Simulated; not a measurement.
Question: All-electron atom: the hassium ion Hs+ in [Rn] 5f14 6d5 7s2. All-electron calculation, scalar-relativistic Kohn-Sham, r2SCAN, spin-polarised, spherical densities, finite nucleus; open shells are filled with parallel spins first (spin-orbit coupling, left out, can overturn this in heavy ions); meta-GGA in the generalised Kohn-Sham scheme; Fermi nuclear charge, rms radius 5.97 fm (estimated from 0.836 A^(1/3) + 0.57 fm). Program: a radial shooting solver on a logarithmic mesh with Libxc functionals. Some entries of the table are withheld. Estimate them.

orbital  occ.  eigenvalue (hartree)  <1/r> (bohr^-1)
1s down     1             -6405.808            170.6
1s up       1             -6405.808            170.6
2s up       1             -1282.758            40.33
2s down     1             -1282.750            40.33
2p up       3             -988.3013            29.85
2p down     3             -988.2944            29.85
3s up       1             -341.0175            14.51
3s down     1             -341.0167            14.51
3p up       3             -261.8137            11.66
3p down     3             -261.8127            11.66
3d up       5             -209.7569            10.55
3d down     5             -209.7527            10.55
4s up       1             -95.77703            6.351
4s down     1             -95.77232            6.350
4p up       3             -70.05296            5.277
4p down     3             -70.04984            5.277
4d up       5             -50.13226            4.731
4d down     5             -50.12770            4.731
4f up       7             -31.09800            4.375
4f down     7             -31.09313            4.375
5s up       1             -24.04869            2.971
5s down     1             -24.03328            2.971
5p up       3             -15.65487            2.469
5p down     3             -15.64271            2.468
5d up       5              -8.53063            2.101
5d down     5              -8.52094            2.101
6s up       1              -4.28959            1.310
6s down     1              -4.24067            1.326
6p up       3              -2.18137            1.002
6p down     3              -2.06795            1.023
5f up       7              -1.97637              (1)
5f down     7              -1.95330              (2)
7s up       1              -0.62626           0.5029
6d up       5              -0.57979           0.6646
7s down     1              -0.52183           0.4596
6d down     0              -0.43191           0.6489

Answer: 
(1) 5f up <1/r> (bohr^-1): 1.625
(2) 5f down <1/r> (bohr^-1): 1.635

Time and hardware: the calculation behind this took 0.36 s of wall time on one thread (processor not recorded).
